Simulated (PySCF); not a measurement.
Order these species by their calculated properties.

Each SMILES stands for a single optimised conformer of the isolated species, non-relativistic unless stated; the electronic structure was computed with PySCF and density fitting.

The conformers computed, where there is a choice (atom-mapped SMILES and torsion angles):
- `[CH3:1][CH:2]([CH3:3])[CH2:4][C:5]#[P:6]`: C1–C2–C4–C5 65°
- `[CH2:1]=[CH:2]/[P:3]=[CH:4]/[CH2:5][CH3:6]`: C1–C2–P3–C4 180°, P3–C4–C5–C6 120°
- `[SiH3:1][SiH2:2][SiH2:3][SiH2:4][SiH3:5]`: Si1–Si2–Si3–Si4 174°, Si2–Si3–Si4–Si5 174°
- `[CH2:1]=[CH:2][P:3]=[C:4]([CH3:5])[CH3:6]`: C1–C2–P3–C4 170°
- `[CH3:1][P:2]([n:3]1[cH:4][cH:5][cH:6][cH:7]1)[C:8]([F:9])([F:10])[F:11]`: C1–P2–N3–C4 141°, C1–P2–C8–F9 -72°
- `[CH2:1]=[CH:2][PH:3][CH:4]1[CH2:5][CH2:6]1`: C1–C2–P3–C4 121°, C2–P3–C4–C5 96°
- `[CH3:1][C:2](=[O:3])[c:4]1[p:5][cH:6][o:7][c:8]1[CH:9]1[CH2:10][CH2:11]1`: C1–C2–C4–P5 1°, O7–C8–C9–C10 34°
- `[CH3:1][CH2:2][C@H:3]([CH3:4])[C:5]#[P:6]`: C1–C2–C3–C4 -174°

The conformers of `CC1=CPCC1` aren't listed.

Question: Rank by static isotropic polarisability, lowest first (B3LYP/def2-SVPD at GFN2-xTB geometries).
A. `N#Cc1ccnnn1`
B. `CC1=CPCC1`
C. `C(=P\C=C)/CC`
D. `C(#P)CC(C)C`

Answer: A (68.6 au), B (83.2 au), D (86.6 au), C (96.0 au).

Q: Give the two extremes of that set as polarisability volumes in Å³.

A: `N#Cc1ccnnn1`: 10.17 Å³; `C=C/P=C/CC`: 14.23 Å³.

Question: Rank by dipole moment, highest first (B3LYP/def2-SVPD at GFN2-xTB geometries).
A. `CC(C)CC#P`
B. `N#Cc1ccnnn1`
C. `[SiH3][SiH2][SiH2][SiH2][SiH3]`
D. `C=C/P=C/CC`

Answer: B (4.72 D), A (1.64 D), D (1.16 D), C (0.15 D).

Q: By how much do the two ends of that ranking differ?

A: By 4.57 D, between `N#Cc1ccnnn1` and `[SiH3][SiH2][SiH2][SiH2][SiH3]`.

Question: Rank by lowest triplet excitation (Tamm–Dancoff), highest first (TDA B3LYP/def2-SVPD at GFN2-xTB geometries).
A. `CC(C)CC#P`
B. `CC1=CPCC1`
C. `P(=C\CC)/C=C`
D. `[SiH3][SiH2][SiH2][SiH2][SiH3]`

Answer: D (5.07 eV), B (4.04 eV), A (3.38 eV), C (2.60 eV).

Q: By how much do the two ends of that ranking differ?

A: By 2.47 eV, between `[SiH3][SiH2][SiH2][SiH2][SiH3]` and `C=C/P=C/CC`.

Question: Rank by HOMO energy, lowest first (B3LYP/def2-SVPD at GFN2-xTB geometries).
A. `CC(C)CC#P`
B. `N#Cc1ccnnn1`
C. `C=C/P=C/CC`
D. `[SiH3][SiH2][SiH2][SiH2][SiH3]`
E. `C=CP=C(C)C`

Answer: D (-7.78 eV), B (-7.49 eV), A (-7.12 eV), C (-6.46 eV), E (-6.20 eV).

Question: Rank by lowest singlet excitation, lowest first (TDDFT B3LYP/def2-SVPD at GFN2-xTB geometries).
A. `N#Cc1ccnnn1`
B. `C=C/P=C/CC`
C. `CC(C)CC#P`
D. `CC1=CPCC1`
E. `[SiH3][SiH2][SiH2][SiH2][SiH3]`

Answer: A (2.90 eV), C (4.39 eV), B (4.57 eV), D (5.33 eV), E (5.94 eV).

Question: Rank by smallest rotational constant, lowest first (GFN2-xTB).
A. `CC(C)CC#P`
B. `C=C/P=C/CC`
C. `CC[C@H](C)C#P`
D. `c1oc(c(p1)C(C)=O)C1CC1`
E. `CC(C)(C)C#P`
F. `P(C=C)C1CC1`
G. `FC(P(n1cccc1)C)(F)F`

Answer: D (0.557 GHz), G (0.643 GHz), B (1.108 GHz), A (1.174 GHz), C (1.343 GHz), F (1.422 GHz), E (1.679 GHz).

Q: Give the two extremes of that set in cm⁻¹.

A: `CC(=O)c1pcoc1C1CC1`: 0.0186 cm⁻¹; `CC(C)(C)C#P`: 0.0560 cm⁻¹.

Cost: 11 timed runs behind this (inputs of 10 to 20 atoms) needed 22 s to 3.1 min of wall time each (median 36 s), on one thread of Arm Neoverse V1 or Intel Xeon 6975P-C (where recorded). Some hosts were shared with other jobs, which can slow a run.
